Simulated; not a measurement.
## CHBCuSe+: where a starting geometry ends

The starting geometry of this gas-phase singlet was optimised with GFN2-xTB.

```xyz
5

C    -2.3755   -0.1275    0.1140
B    -2.3303    1.1078    0.8531
Cu   -0.5423    1.7898    1.4097
Se   -2.3219   -1.5592   -0.7331
H    -3.2672    1.7329    1.1483
```

Problem. Where would you expect an optimisation with PBE0-D3(BJ)/pcseg-1 to take it?

Solution. A new bond forms, giving a structure given below by its coordinates. Contacts that close: C1–Cu3 (2.95 → 2.09 Å).

The energy falls by 0.11 eV over 18 steps:

```tsv
step	E − E(last) (eV)
1	0.105
3	0.050
5	0.043
7	0.040
9	0.037
10	0.032
12	0.010
14	0.003
16	0.000
18	0.000
```

Final geometry (Å):

```yaml
atoms:
  - { symbol: C, position_ang: [-2.2324, 0.0216, 0.2152] }
  - { symbol: B, position_ang: [-2.6668, 1.2080, 0.8851] }
  - { symbol: Cu, position_ang: [-0.6349, 1.1205, 1.0040] }
  - { symbol: Se, position_ang: [-1.8856, -1.4258, -0.6174] }
  - { symbol: H, position_ang: [-3.4174, 2.0194, 1.3051] }
```

No frequencies were run, so the end isn't proven a minimum. Run with an electronic-structure code, 41 s on 2 threads of Arm Neoverse V2, with other jobs on the host.
